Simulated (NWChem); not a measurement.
System: AlNH$_{5}$O$_{2}$Cl; SMILES of its parts N.[Cl][Al]([OH])[OH]

```xyz
10

Al    -0.1358     0.3044     0.1991
Cl     0.0862    -1.8432     0.0309
O     -1.7539     0.8659    -0.0454
H     -2.4747     0.2281     0.0237
O      0.9183     1.1308     1.2938
H      0.7517     1.0985     2.2430
N      0.8190     0.9695    -1.4529
H      0.1959     1.5449    -2.0207
H      1.1712     0.2043    -2.0286
H      1.6079     1.5417    -1.1474
```
Atoms are numbered in this order, from 1.

Program: NWChem. The geometry was optimised at B3LYP/6-31G* (spherical d). Ions are spin-unrestricted doublets at the neutral geometry; other ion states weren't tried.

```tsv
level	vertical ionisation energy, ΔSCF (eV)	−ε(HOMO) (eV)	ΔSCF minus −ε(HOMO) (eV)
B3LYP/def2-SVP	?	?	?
PBE/def2-SVP	9.19	5.95	3.24
Hartree-Fock/def2-SVP	10.13	11.39	-1.26
BHandHLYP/def2-SVP	10.36	9.09	1.27
M06-2X/def2-SVP	10.47	9.18	1.29
```

Question: What belongs in the gaps?

Answer: 
- B3LYP/def2-SVP, vertical ionisation energy, ΔSCF (eV): 9.73
- B3LYP/def2-SVP, −ε(HOMO) (eV): 7.30
- B3LYP/def2-SVP, ΔSCF minus −ε(HOMO) (eV): 2.43
